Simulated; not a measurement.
Reaction (substitution at a C–C bond): `C=CCS[SiH3]` + `O[Si](Cl)(Cl)Cl` → `C=CO[Si](Cl)(Cl)Cl` + `CS[SiH3]`

Computed with an electronic-structure code on PBE0-D4/def2-TZVP structures; ΔE is electronic, products minus reactants. CCSD(T)/CBS adds triple-zeta CCSD(T) − MP2 to the extrapolated MP2 energy (def2 sets, frozen cores). DFT in def2-TZVPP. B3LYP here is the variant with VWN-RPA as its local correlation; programs differ in this. One conformer a species, not always the lowest.

`C=CCS[SiH3]`:

```xyz
13

C     0.031    1.751   -0.724
C     0.881    0.993   -0.045
C     1.268   -0.383   -0.446
S     0.773   -1.640    0.795
Si   -1.330   -1.304    0.858
H    -0.428    1.402   -1.644
H    -0.235    2.745   -0.386
H     1.317    1.360    0.881
H     0.840   -0.650   -1.414
H     2.353   -0.489   -0.510
H    -1.714   -0.071    1.591
H    -1.879   -2.487    1.566
H    -1.877   -1.229   -0.523
```

`O[Si](Cl)(Cl)Cl`:

Z-matrix (Å, degrees):
```
Si
Cl 1 2.031
Cl 1 2.031 2 107.8
O 1 1.617 2 111.3 3 122.3
Cl 1 2.017 2 109.9 3 -119.8
H 4 0.960 1 118.4 2 -60.4
```

`C=CO[Si](Cl)(Cl)Cl`:

Cartesian coordinates in Å:
```
C -1.516 0.360 0.692
C -0.301 0.787 0.993
O 0.859 0.441 0.368
Si 1.167 -0.558 -0.870
Cl 0.216 0.049 -2.554
Cl 3.163 -0.495 -1.151
Cl 0.591 -2.452 -0.440
H -1.716 -0.336 -0.113
H -2.354 0.718 1.274
H -0.109 1.484 1.801
```

`CS[SiH3]`:

Cartesian coordinates in Å:
```
C -0.639 0.590 1.251
S -0.867 0.840 -0.534
Si 0.582 -0.535 -1.255
H -0.862 -0.439 1.534
H -1.342 1.254 1.754
H 0.373 0.850 1.558
H 0.530 -0.460 -2.735
H 0.280 -1.919 -0.801
H 1.945 -0.181 -0.772
```

| level | ΔE (kJ/mol) | difference from CCSD(T)/CBS |
| --- | --- | --- |
| ωB97M-V | 39.0 | -6.3 |
| PBE0 | 39.8 | -5.5 |
| B3LYP | 34.5 | -10.8 |
| MP2/def2-TZVPP | 48.4 | 3.1 |
| SCS-MP2/def2-TZVPP | 44.3 | -1.0 |
| CCSD(T)/def2-TZVPP | 42.9 | -2.4 |
| HF/def2-QZVPP | 33.9 | -11.4 |
| SCS-MP2/def2-QZVPP | 45.7 | 0.4 |
| HF/CBS(def2) | 33.9 | -11.4 |
| CCSD/CBS(def2) | 44.6 | -0.7 |
| CCSD(T)/CBS | 45.3 | 0 |

Largest T1 diagnostic among the species: 0.011.

In def2-TZVPP, CCSD(T) changes the Hartree–Fock value by +8.5 kJ/mol (the triples alone add +0.6 kJ/mol) and MP2 changes it by +14.0 kJ/mol.

CCSD(T)/CBS has its own doubt, a few kJ/mol and more with outer-core shells, so smaller differences from it don't rank the levels.

Wall times of runs on species here (6 to 13 atoms): PBE0-D4/def2-TZVPP single point (4 runs), 1.2 to 9.5 s each on 2 to 4 threads, plus one NVIDIA H100 GPU for one of the runs; wB97M-V/def2-TZVPP single point (4 runs), 4.9 to 20 s each on 2 to 4 threads, plus one NVIDIA H100 GPU for one of the runs; PBE0-D4/def2-TZVP relaxation (4 runs), 6.5 to 44 s each on 2 to 4 threads, plus one NVIDIA H100 GPU for one of the runs; PBE0-D4/def2-TZVP vibrational analysis (3 runs), 39 s to 3.4 min each on 2 to 4 threads. They ran on AMD EPYC 7R13 or Arm Neoverse V2 (where recorded). Some hosts and some GPUs were shared, and the program was a development build.
